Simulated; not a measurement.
Values are calculated unless marked as measured or tabulated.
Q: Coulomb parameter of the 6d shell of neutral dubnium in the model configuration [Rn] 5f14 6d4 7s1, as a second difference U = [E(n + 0.25) + E(n - 0.25) - 2 E(n)] / (0.25)^2 with all orbitals relaxed. "Bare": the charge of the atom changes with n. "Screened": the 7s shell takes up the change at fixed total charge, which measures U(6d,6d) + U(7s,7s) - 2 U(6d,7s). Code: a radial shooting solver on a logarithmic mesh with Libxc functionals. Model: scalar-relativistic Kohn-Sham, r2SCAN, spin-unpolarised, spherical densities, finite nucleus; meta-GGA in the generalised Kohn-Sham scheme; Fermi nuclear charge, rms radius 5.96 fm (estimated from 0.836 A^(1/3) + 0.57 fm). Estimate both.

A: U(bare) = 6.185 eV, U(screened by 7s) = -0.029 eV, against the Slater integral F0(6d,6d) = 9.483 eV with frozen orbitals. The step up makes a negative ion, whose loosely bound charge lowers the bare value.

Timing: 5 timed runs behind this needed 0.13 to 0.15 s of wall time each (median 0.15 s), on one thread (processor not recorded).
